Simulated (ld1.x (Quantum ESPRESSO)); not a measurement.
**Pseudopotential generation for nitrogen: ultrasoft, PBE, scalar-relativistic.**

Input for ld1.x (Quantum ESPRESSO) 7.5:

```
&input
   title='N', zed=7., rel=1, dft='PBE', iswitch=3,
   config='[He] 2s2 2p3 3d-2',
   nld=3, rlderiv=2.70, eminld=-3.0, emaxld=5.0, deld=0.02
 /
 &inputp
   pseudotype=3, tm=.true., lloc=-1, rcloc=1.50,
   nlcc=.false.,
   file_pseudopw='N.UPF', file_wfcaegen='ae.wfc', file_wfcncgen='nc.wfc', file_beta='beta', file_chi='chi', file_wfcusgen='us.wfc'
 /
5
2S  1  0   2.00   0.00  0.70  0.85  0.0
2S  1  0   0.00  -0.60  0.70  0.85  0.0
2P  2  1   3.00   0.00  2.15  2.35  0.0
2P  2  1   0.00  -0.10  2.15  2.35  0.0
3D  3  2  -2.00   0.25  1.90  2.50  0.0
 &test
   configts(1)='2s2 2p3'
 /
```

Command:

```bash
ld1.x < N.in > N.out
```

Resulting log (shortened: banner, matrices, multipoles, cross overlaps and the repeated all-electron block are left out):

```
Program LD1 v.7.5

     !!!!!!!!!!!!!!!!!!! WARNING !!!!!!!!!!!!!!!!!!!!!!!
     Message from routine ld1_readin:
     US requires at least two energies per channel 3D
     !!!!!!!!!!!!!!!!!!!!!!!!!!!!!!!!!!!!!!!!!!!!!!!!!!!
     --------------------------- All-electron run ----------------------------

     N
     scalar relativistic calculation

     atomic number is  7.00
     dft =PBE   lsd =0 sic =0 latt =0  beta=0.20 tr2=1.0E-14
     Exchange-correlation= PBE
                           (   1   4   3   4   0   0   0)
     mesh =1085 r(mesh) =  99.89202 a.u. xmin = -7.00 dx = 0.01250
     1 Ry =  13.60569312 eV, c = 137.03599908

     n l     nl                  e(Ry)          e(Ha)          e(eV)
     1 0     1S 1( 2.00)       -28.2764       -14.1382      -384.7204
     2 0     2S 1( 2.00)        -1.3658        -0.6829       -18.5828
     2 1     2P 1( 3.00)        -0.5211        -0.2606        -7.0900

     final scf error:  5.8E-15 reached in  23 iterations

     Etot =    -108.906480 Ry,     -54.453240 Ha,   -1481.748142 eV

     Ekin =     108.686336 Ry,      54.343168 Ha,    1478.752934 eV
     Encl =    -256.222520 Ry,    -128.111260 Ha,   -3486.084983 eV
     Eh   =      51.762930 Ry,      25.881465 Ha,     704.270546 eV
     Exc  =     -13.133226 Ry,      -6.566613 Ha,    -178.686639 eV

     normalization and overlap integrals

     s(1S/1S) =  1.000000  <r> =   0.2297  <r2> =    0.0714  r(max) =   0.1483
     s(2S/2S) =  1.000000  <r> =   1.3197  <r2> =    2.1153  r(max) =   1.0167
     s(2P/2P) =  1.000000  <r> =   1.4841  <r2> =    2.9193  r(max) =   0.9793

     ------------------------ End of All-electron run ------------------------

     --------------------- Generating US pseudopotential ---------------------

      Generating local potential from pseudized AE potential:
      Matching radius rcloc =   1.5000

      Local pseudo, rcloc= 1.498 Estimated cut-off energy=    10.94 Ry

      Wfc   2S  rcut= 0.708  Using Troullier-Martins method
      Wfc-us  2S rcutus= 0.843  Estimated cut-off energy=    59.86 Ry

      Wfc   2S  rcut= 0.708  Using Troullier-Martins method
      Wfc-us  2S rcutus= 0.843  Estimated cut-off energy=    60.93 Ry

      Wfc   2P  rcut= 2.126  Using Troullier-Martins method
      Wfc-us  2P rcutus= 2.349  Estimated cut-off energy=    14.63 Ry

      Wfc   2P  rcut= 2.126  Using Troullier-Martins method
      Wfc-us  2P rcutus= 2.349  Estimated cut-off energy=    22.29 Ry

      Wfc   3D  rcut= 1.923  Using Troullier-Martins method
      Wfc-us  3D rcutus= 2.470  Estimated cut-off energy=    16.80 Ry

     ------------------- End of pseudopotential generation -------------------

     Computing logarithmic derivative in   2.71247
     Computing logarithmic derivative in   2.71247
     Computing the partial wave expansion
     R is outside the sphere for l=    0 j= 0.00
     R is outside the sphere for l=    0 j= 0.00
     R is outside the sphere for l=    1 j= 0.00
     R is outside the sphere for l=    1 j= 0.00
     R is outside the sphere for l=    2 j= 0.00

     ---------------------- Testing the pseudopotential ----------------------

     N
     scalar relativistic calculation

     atomic number is  7.00   valence charge is  5.00
     dft =PBE   lsd =0 sic =0 latt =0  beta=0.20 tr2=1.0E-14
     mesh =1085 r(mesh) =  99.89202 xmin = -7.00 dx = 0.01250

     n l     nl             e AE (Ry)        e PS (Ry)    De AE-PS (Ry)
     1 0     2S   1( 2.00)       -1.36581       -1.36582        0.00000
     2 1     2P   1( 3.00)       -0.52111       -0.52111        0.00000

     eps = 7.0E-15  iter =  6

     Etot =    -108.906480 Ry,     -54.453240 Ha,   -1481.748142 eV
     Etotps =   -19.025109 Ry,      -9.512554 Ha,    -258.849790 eV

     Ekin =       5.547742 Ry,       2.773871 Ha,      75.480878 eV
     Encl =     -39.860914 Ry,     -19.930457 Ha,    -542.335363 eV
     Ehrt =      16.016183 Ry,       8.008092 Ha,     217.911272 eV
     Ecxc =      -4.401956 Ry,      -2.200978 Ha,     -59.891664 eV
     Epseu=       3.673836 Ry,       1.836918 Ha,      49.985086 eV

     ---------------------- End of pseudopotential test ----------------------
```

Generation and configuration tests took about 1.2 s on one core of a shared server CPU.

Transferability test of the new file with ld1.x, input:

```
&input
   title='N', zed=7., rel=1, dft='PBE', iswitch=2,
   config='[He] 2s2 2p3 3d-2'
 /
 &test
   file_pseudo='N.UPF', nconf=8,
   configts(1)='2s2 2p3',
   configts(2)='2s2 2p2',
   configts(3)='2s2 2p1',
   configts(4)='2s2 2p0',
   configts(5)='2s2 2p3.3',
   configts(6)='2s0 2p5',
   configts(7)='2s1 2p0',
   configts(8)='2s2 2p2.5'
 /
```

```bash
ld1.x < N.test.in > N.test.out
```

Pseudopotential blocks of its output, shortened (energy terms left out; the distinct warnings before each block abridged to one line each):

```
     ---------------------- Testing the pseudopotential ----------------------

     n l     nl             e AE (Ry)        e PS (Ry)    De AE-PS (Ry)
     1 0     2S   1( 2.00)       -1.36581       -1.36582        0.00000
     2 1     2P   1( 3.00)       -0.52111       -0.52111        0.00000

     eps = 6.9E-15  iter =  6

     Etot =    -108.906480 Ry,     -54.453240 Ha,   -1481.748142 eV
     Etotps =   -19.025109 Ry,      -9.512554 Ha,    -258.849790 eV

     ---------------------- End of pseudopotential test ----------------------

          Warning: n=2, l=1 expected 0 nodes, found 1
     ---------------------- Testing the pseudopotential ----------------------

     n l     nl             e AE (Ry)        e PS (Ry)    De AE-PS (Ry)
     1 0     2S   1( 2.00)       -2.38592       -2.30783       -0.07810  !
     2 1     2P   1( 2.00)       -1.52057       -1.43967       -0.08090  !

     eps = 9.5E-15  iter = 88

     Etot =    -107.907526 Ry,     -53.953763 Ha,   -1468.156687 eV
     Etotps =   -18.049130 Ry,      -9.024565 Ha,    -245.570921 eV
     dEtot_ae =       0.998954 Ry
     dEtot_ps =       0.975979 Ry,   Delta E=       0.022975 Ry

     ---------------------- End of pseudopotential test ----------------------

          ---------------------- Testing the pseudopotential ----------------------

     n l     nl             e AE (Ry)        e PS (Ry)    De AE-PS (Ry)
     1 0     2S   1( 2.00)       -3.61318       -3.66427        0.05110  !
     2 1     2P   1( 1.00)       -2.75706       -2.69688       -0.06017  !

     eps = 2.0E-15  iter = 14

     Etot =    -105.786813 Ry,     -52.893407 Ha,   -1439.302915 eV
     Etotps =   -15.875003 Ry,      -7.937501 Ha,    -215.990417 eV
     dEtot_ae =       3.119667 Ry
     dEtot_ps =       3.150106 Ry,   Delta E=      -0.030439 Ry

     ---------------------- End of pseudopotential test ----------------------

          ---------------------- Testing the pseudopotential ----------------------

     n l     nl             e AE (Ry)        e PS (Ry)    De AE-PS (Ry)
     1 0     2S   1( 2.00)       -5.00709       -4.92796       -0.07913  !
     2 1     2P   1( 0.00)       -4.19522       -3.86763       -0.32760  !

     eps = 1.3E-15  iter =  7

     Etot =    -102.326325 Ry,     -51.163163 Ha,   -1392.220578 eV
     Etotps =   -12.592245 Ry,      -6.296122 Ha,    -171.326220 eV
     dEtot_ae =       6.580155 Ry
     dEtot_ps =       6.432864 Ry,   Delta E=       0.147291 Ry

     ---------------------- End of pseudopotential test ----------------------

          ---------------------- Testing the pseudopotential ----------------------

     n l     nl             e AE (Ry)        e PS (Ry)    De AE-PS (Ry)
     1 0     2S   1( 2.00)       -1.11160       -1.10256       -0.00904  !
     2 1     2P   1( 3.30)       -0.27726       -0.27047       -0.00679  !

     eps = 6.1E-15  iter = 37

     Etot =    -109.025475 Ry,     -54.512738 Ha,   -1483.367158 eV
     Etotps =   -19.143945 Ry,      -9.571972 Ha,    -260.466638 eV
     dEtot_ae =      -0.118996 Ry
     dEtot_ps =      -0.118836 Ry,   Delta E=      -0.000159 Ry

     ---------------------- End of pseudopotential test ----------------------

          ---------------------- Testing the pseudopotential ----------------------

     n l     nl             e AE (Ry)        e PS (Ry)    De AE-PS (Ry)
     1 0     2S   1( 0.00)       -1.42868       -1.42685       -0.00183
     2 1     2P   1( 5.00)       -0.58014       -0.58111        0.00097

     eps = 7.0E-15  iter = 24

     Etot =    -107.213001 Ry,     -53.606501 Ha,   -1458.707190 eV
     Etotps =   -17.335932 Ry,      -8.667966 Ha,    -235.867367 eV
     dEtot_ae =       1.693479 Ry
     dEtot_ps =       1.689177 Ry,   Delta E=       0.004302 Ry

     ---------------------- End of pseudopotential test ----------------------

          ---------------------- Testing the pseudopotential ----------------------

     n l     nl             e AE (Ry)        e PS (Ry)    De AE-PS (Ry)
     1 0     2S   1( 1.00)       -6.43650       -6.32793       -0.10857  !
     2 1     2P   1( 0.00)       -5.70130       -5.13632       -0.56497  !

     eps = 6.8E-15  iter = 16

     Etot =     -96.606746 Ry,     -48.303373 Ha,   -1314.401743 eV
     Etotps =    -6.964978 Ry,      -3.482489 Ha,     -94.763354 eV
     dEtot_ae =      12.299733 Ry
     dEtot_ps =      12.060131 Ry,   Delta E=       0.239603 Ry

     ---------------------- End of pseudopotential test ----------------------

          ---------------------- Testing the pseudopotential ----------------------

     n l     nl             e AE (Ry)        e PS (Ry)    De AE-PS (Ry)
     1 0     2S   1( 2.00)       -1.84634       -1.83353       -0.01281  !
     2 1     2P   1( 2.50)       -0.98810       -0.97468       -0.01342  !

     eps = 9.7E-15  iter = 35

     Etot =    -108.532115 Ry,     -54.266058 Ha,   -1476.654655 eV
     Etotps =   -18.653415 Ry,      -9.326707 Ha,    -253.792639 eV
     dEtot_ae =       0.374364 Ry
     dEtot_ps =       0.371694 Ry,   Delta E=       0.002671 Ry

     ---------------------- End of pseudopotential test ----------------------
```
